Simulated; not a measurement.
**A barrier at the coupled-cluster level**

Start structure (GaSiH5, singlet), relaxed at PBE0-D4/def2-TZVP:

Ga1  (-0.835, -0.476, 1.734)
Si2  (0.866, 0.538, 0.049)
H3  (-1.671, -1.058, -0.681)
H4  (-2.214, -1.382, -0.267)
H5  (2.243, 0.033, 0.352)
H6  (0.941, 2.024, 0.231)
H7  (0.670, 0.320, -1.419)
(Å)

The step: GaSiH₃ ([SiH3][Ga]) + H₂ → SiH₄ + GaH; bonds formed: Ga1–H4, Si2–H3; bonds broken: Ga1–Si2, H3–H4. Program: an electronic-structure code. Basis: def2-TZVPP and def2-QZVPP. Cores are frozen in the correlated methods. Filled d shells of the heavier atoms are correlated. The def2 sets are not built for correlating such inner shells, so the correlated values are less sure here. Extrapolation: Hartree–Fock as exp(−7.88 √X), correlation as X^−2.97. Energies below are by CCSD(T) at an estimated basis limit (MP2 extrapolated from triple and quadruple zeta, plus CCSD(T) − MP2 in triple zeta).

(1) What are the electronic barrier and the energy of the step, from the start structure to the end structure? (An estimate is asked for; the value comes from the calculation.)

T1 diagnostic: at most 0.015. The restricted Hartree–Fock reference is unstable towards an unrestricted one at one or more of these structures. The start structure is not quite a true minimum (one mode of 56i cm⁻¹).

Results:

(1) The calculation gives: Barrier 0.676 eV; step energy -0.101 eV (downhill); reverse barrier, their difference, 0.777 eV. Barrier and step energy count from the start structure, the reverse barrier from the end structure.

The saddle point: One imaginary mode of 1158i cm⁻¹.
| pair | start (Å) | saddle (Å) | end (Å) |
| --- | --- | --- | --- |
| Ga1–H4 | 2.59 | 1.78 | 1.68 |
| Si2–H3 | 3.08 | 1.84 | 1.50 |
| Ga1–Si2 | 2.60 | 2.72 | 3.26 |
| H3–H4 | 0.76 | 1.13 | 2.45 |

Zero-point energy (harmonic, PBE0-D4): ZPE is 0.959 eV at the start and 0.940 eV at the saddle, so the barrier goes from 0.676 to 0.657 eV.

Labels in which every atom is bracketed show which atoms are joined, not bond orders.

For scale, one of the runs: CCSD(T)/def2-TZVPP, 160 basis functions, launched by `dft run in.yaml --threads 2 --pin off --events-out ev --progress --plain --max-ram 4352MiB`. Hardware: 2 CPU threads of an Arm Neoverse V2, shared host. Wall time 25 s; peak host memory 1.1 GiB.
